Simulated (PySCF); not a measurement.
Isomers of C7H11NSi2.

All values: PBE0/pcSseg-1 (PySCF) at GFN2-xTB geometries, gas phase, one conformer each.

Question: Rank by the lowest Hirshfeld charge on any atom, highest value first.
A. `C1c2c1cccc2N([SiH3])[SiH3]`
B. `[CH2:1]=[CH:2][SiH2:3][C:4]#[C:5][Si@H:6]([C:7]#[N:8])[CH2:9][CH3:10]` with C1–C2–Si3–C4 117°, C5–Si6–C9–C10 59°
C. `[SiH3:1][C@@:2]1([c:3]2[cH:4][cH:5][cH:6][cH:7][n:8]2)[CH2:9][SiH2:10]1` with Si1–C2–C3–C4 168°
D. `[CH3:1][C:2]#[C:3][Si@@H:4]1[CH2:5][SiH2:6][C@@H:7]([C:8]#[N:9])[CH2:10]1` with C3–Si4–C5–Si6 -106°, Si4–C5–Si6–C7 12°, C5–Si6–C7–C8 -158°, Si6–C7–C10–Si4 44°

Answer: C (-0.163 e), B (-0.199 e), A (-0.238 e), D (-0.249 e).

Question: Rank by the lowest IAO charge on any atom, lowest value first.
A. `[SiH3:1][C@@:2]1([c:3]2[cH:4][cH:5][cH:6][cH:7][n:8]2)[CH2:9][SiH2:10]1` with Si1–C2–C3–C4 168°
B. `[CH2:1]=[CH:2][SiH2:3][C:4]#[C:5][Si@H:6]([C:7]#[N:8])[CH2:9][CH3:10]` with C1–C2–Si3–C4 117°, C5–Si6–C9–C10 59°
C. `c12cccc(c1C2)N([SiH3])[SiH3]`
D. `[CH2:1]=[CH:2][CH2:3][CH2:4][C:5]#[C:6][SiH2:7][SiH2:8][C:9]#[N:10]` with C1–C2–C3–C4 113°, C2–C3–C4–C5 -61°, C6–Si7–Si8–C9 -59°
E. `[CH:1]#[C:2][Si@H:3]([CH2:4][SiH3:5])[n:6]1[cH:7][cH:8][cH:9][cH:10]1` with C2–Si3–C4–Si5 -168°, C2–Si3–N6–C7 51°
F. `[CH:1]#[C:2][SiH2:3][C:4]#[C:5][SiH2:6][C@@H:7]1[CH2:8][C@@H:9]1[NH2:10]` with C5–Si6–C7–C8 117°, C8–C9–N10–H -31° and -150°

Answer: E (-0.835 e), C (-0.716 e), F (-0.556 e), B (-0.528 e), A (-0.512 e), D (-0.380 e).

Question: Rank by the highest Hirshfeld charge on any atom, lowest value first.
A. `[CH3:1][C:2]#[C:3][Si@@H:4]1[CH2:5][SiH2:6][C@H:7]([C:8]#[N:9])[CH2:10]1` with C3–Si4–C5–Si6 -120°, Si4–C5–Si6–C7 -16°, C5–Si6–C7–C8 160°, Si6–C7–C10–Si4 -43°
B. `[CH3:1][Si@:2]1([CH2:3][SiH3:4])[CH:5]=[CH:6][CH:7]=[C:8]1[C:9]#[N:10]` with C1–Si2–C3–Si4 60°
C. `[CH3:1][C:2]1=[CH:3][Si@H:4]([CH2:5][C:6]#[N:7])[CH:8]=[CH:9][SiH2:10]1` with C3–Si4–C5–C6 66°
D. `[CH2:1]=[CH:2][CH2:3][CH2:4][C:5]#[C:6][SiH2:7][SiH2:8][C:9]#[N:10]` with C1–C2–C3–C4 113°, C2–C3–C4–C5 -61°, C6–Si7–Si8–C9 -59°
E. `[CH2:1]=[CH:2][SiH2:3][C:4]#[C:5][Si@H:6]([C:7]#[N:8])[CH2:9][CH3:10]` with C1–C2–Si3–C4 117°, C5–Si6–C9–C10 59°
F. `[SiH3:1][C@@:2]1([c:3]2[cH:4][cH:5][cH:6][cH:7][n:8]2)[CH2:9][SiH2:10]1` with Si1–C2–C3–C4 168°

Answer: D (+0.294 e), F (+0.314 e), C (+0.372 e), A (+0.385 e), B (+0.405 e), E (+0.428 e).

All values together:

```csv
SMILES,μ (D),HOMO (eV),LUMO (eV),lowest IAO charge (e),highest IAO charge (e),lowest Hirshfeld charge (e),highest Hirshfeld charge (e)
C#C[SiH2]C#C[SiH2][C@@H]1C[C@@H]1N,0.99,-6.53,-0.67,-0.556 (N),+0.807 (Si),-0.232 (N),+0.385 (Si)
C#C[Si@H](C[SiH3])n1cccc1,1.95,-6.18,-0.30,-0.835 (C),+1.047 (Si),-0.246 (C),+0.435 (Si)
C=C[SiH2]C#C[Si@H](C#N)CC,4.24,-8.21,-1.05,-0.528 (C),+0.919 (Si),-0.199 (N),+0.428 (Si)
[SiH3][C@@]1(c2ccccn2)C[SiH2]1,2.93,-6.48,-0.87,-0.512 (C),+0.644 (Si),-0.163 (C),+0.314 (Si)
CC#C[Si@@H]1C[SiH2][C@@H](C#N)C1,5.54,-7.87,-0.25,-0.838 (C),+0.923 (Si),-0.249 (C/N),+0.386 (Si)
C[Si@]1(C[SiH3])C=CC=C1C#N,4.93,-7.05,-2.41,-0.817 (C),+1.056 (Si),-0.242 (C),+0.405 (Si)
CC#C[Si@@H]1C[SiH2][C@H](C#N)C1,5.34,-7.83,-0.24,-0.840 (C),+0.924 (Si),-0.249 (C/N),+0.385 (Si)
CC1=C[Si@H](CC#N)C=C[SiH2]1,4.45,-7.86,-1.20,-0.582 (C),+0.921 (Si),-0.246 (N),+0.372 (Si)
C=CCCC#C[SiH2][SiH2]C#N,3.44,-7.56,-0.65,-0.380 (C),+0.507 (Si),-0.198 (N),+0.294 (Si)
CC1=C[SiH2]CC=C[Si@H]1C#N,4.19,-7.52,-1.28,-0.554 (C),+0.863 (Si),-0.203 (N),+0.386 (Si)
[SiH3]N([SiH3])c1cccc2c1C2,0.47,-6.35,-0.15,-0.716 (N),+0.744 (Si),-0.238 (N),+0.352 (Si)
CC1=C[Si@H](C#N)C=CC[SiH2]1,5.03,-7.55,-1.28,-0.551 (C),+0.877 (Si),-0.207 (N),+0.385 (Si)
```

Conformers: `[CH:1]#[C:2][SiH2:3][C:4]#[C:5][SiH2:6][C@@H:7]1[CH2:8][C@@H:9]1[NH2:10]` with C5–Si6–C7–C8 117°, C8–C9–N10–H -31° and -150°; `[CH:1]#[C:2][Si@H:3]([CH2:4][SiH3:5])[n:6]1[cH:7][cH:8][cH:9][cH:10]1` with C2–Si3–C4–Si5 -168°, C2–Si3–N6–C7 51°; `[CH2:1]=[CH:2][SiH2:3][C:4]#[C:5][Si@H:6]([C:7]#[N:8])[CH2:9][CH3:10]` with C1–C2–Si3–C4 117°, C5–Si6–C9–C10 59°; `[SiH3:1][C@@:2]1([c:3]2[cH:4][cH:5][cH:6][cH:7][n:8]2)[CH2:9][SiH2:10]1` with Si1–C2–C3–C4 168°; `[CH3:1][C:2]#[C:3][Si@@H:4]1[CH2:5][SiH2:6][C@@H:7]([C:8]#[N:9])[CH2:10]1` with C3–Si4–C5–Si6 -106°, Si4–C5–Si6–C7 12°, C5–Si6–C7–C8 -158°, Si6–C7–C10–Si4 44°; `[CH3:1][Si@:2]1([CH2:3][SiH3:4])[CH:5]=[CH:6][CH:7]=[C:8]1[C:9]#[N:10]` with C1–Si2–C3–Si4 60°; `[CH3:1][C:2]#[C:3][Si@@H:4]1[CH2:5][SiH2:6][C@H:7]([C:8]#[N:9])[CH2:10]1` with C3–Si4–C5–Si6 -120°, Si4–C5–Si6–C7 -16°, C5–Si6–C7–C8 160°, Si6–C7–C10–Si4 -43°; `[CH3:1][C:2]1=[CH:3][Si@H:4]([CH2:5][C:6]#[N:7])[CH:8]=[CH:9][SiH2:10]1` with C3–Si4–C5–C6 66°; `[CH2:1]=[CH:2][CH2:3][CH2:4][C:5]#[C:6][SiH2:7][SiH2:8][C:9]#[N:10]` with C1–C2–C3–C4 113°, C2–C3–C4–C5 -61°, C6–Si7–Si8–C9 -59°; `[CH3:1][C:2]1=[CH:3][SiH2:4][CH2:5][CH:6]=[CH:7][Si@H:8]1[C:9]#[N:10]` with C2–C3–Si4–C5 12°, C3–Si4–C5–C6 -70°, Si4–C5–C6–C7 74°, C6–C7–Si8–C9 -177°; `[CH3:1][C:2]1=[CH:3][Si@H:4]([C:5]#[N:6])[CH:7]=[CH:8][CH2:9][SiH2:10]1` with C2–C3–Si4–C5 154°, C3–Si4–C7–C8 -61°, C7–C8–C9–Si10 75°, C8–C9–Si10–C2 -67°.

Run times: 12 timed runs behind this (PBE0/pcSseg-1 NMR shielding; inputs of 21 atoms) took 61 s to 2.8 min of wall time each (median 66 s), on one thread of various AMD EPYC and Arm Neoverse processors (where recorded). Some hosts were shared with other jobs.
